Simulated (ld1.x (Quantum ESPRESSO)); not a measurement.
## berkelium (Bk), TM: configuration errors across variants

| Item | Value |
| --- | --- |
| Element | berkelium (Bk) |
| Generator | ld1.x (Quantum ESPRESSO) 7.5 |
| Type | norm-conserving Troullier–Martins (Kleinman–Bylander form) |
| Functional | PBE |
| Relativity | scalar-relativistic |
| Frozen core | [Xe] 4f14 5d10 5f8 |
| Valence charge | 11 |
| Reference configuration | 6s2 6p6 6d0 7s0 7p0 (charge +3) |
| Partial waves | 6s (bound): rc 1.40 bohr; 6p (bound): rc 2.75 bohr; 6d (bound, empty): rc 3.65 bohr |
| Local potential | all-electron potential smoothed inside 2.20 bohr (lloc = -2) |
| Core correction | none |

All-electron excitation energies from the reference (eV): (1) 6s2 6p6 6d1 7s2 7p0 -39.089; (2) 6s2 6p6 6d1 7s1 7p0 -31.837; (3) 6s2 6p6 6d1 7s0 7p0 -18.817; (4) 6s2 6p6 6d0 7s2 7p1 -37.831; (5) 6s2 6p6 6d1.5 7s1.5 7p0 -37.727; (6) 6s2 6p5 6d1 7s2 7p0 -7.849; (7) 6s1 6p6 6d1 7s2 7p0 24.363.

Tests that are not counted but printed errors over 1 eV. “wave 6p (bound): rc 2.75 bohr becomes 6p (bound): rc 3.16 bohr”: 6s2 6p6 6d1.5 7s1.5 7p0 (solver errors, printed error -5.2 eV). “wave 6s (bound): rc 1.40 bohr becomes 6s (bound): rc 0.96 bohr”: 6s1 6p6 6d1 7s2 7p0 (solver errors, printed error -29.7 eV).

3 further variants failed, have other tests or too few solved ones, and are left out.

A true bound ghost makes a file unfit for plane-wave use even where its test errors are small: the radial tests pick states by their node count and pass the ghost by. Where a test does run into it, the solver fails or the error is huge.

Errors AE − PS in meV (a dash: test not solved or not reliable):

```csv
change,(1),(2),(3),(4),(5),(6),(7),bound ghosts
base,+3852,+2589,+24,+4718,+2959,+6984,+8058,none
"all radii scaled by about 0.78 (s 1.10, p 2.14, d 2.84 bohr); local potential all-electron potential smoothed inside 1.72 bohr (lloc = -2)",+76,-21,+9.2,+157,+96,-62,-162,none
local potential the d channel,+2081,+1317,+25,+2620,+1570,+3764,+4333,none
wave 6p (bound): rc 2.75 bohr becomes 6p (bound): rc 3.16 bohr,+3845,+2585,+28,+4707,–,+6969,+8001,none
core correction a·sin(br)/r model core inside 1.70 bohr,+2887,+2042,-61,+3674,+2150,+5577,+6321,none
local potential all-electron potential smoothed inside 2.90 bohr (lloc = -2),-1159,-791,+15,-1397,-799,-1967,-2033,none
wave 6s (bound): rc 1.40 bohr becomes 6s (bound): rc 0.96 bohr,+3826,+2618,+24,+4707,+2957,+7019,–,none
```

Task: Give the same row for: wave 6d (bound): rc 3.65 bohr becomes 6d (bound): rc 5.20 bohr.

Result: –, +2678, +141, +4718, –, +7101, +8178; bound ghosts: d. Not counted: 6s2 6p6 6d1.5 7s1.5 7p0 (solver errors, printed error -874 eV).

Time and hardware: 8 timed runs behind this needed 2.4 to 2.9 s of wall time each (median 2.5 s), on one thread (processor not recorded).
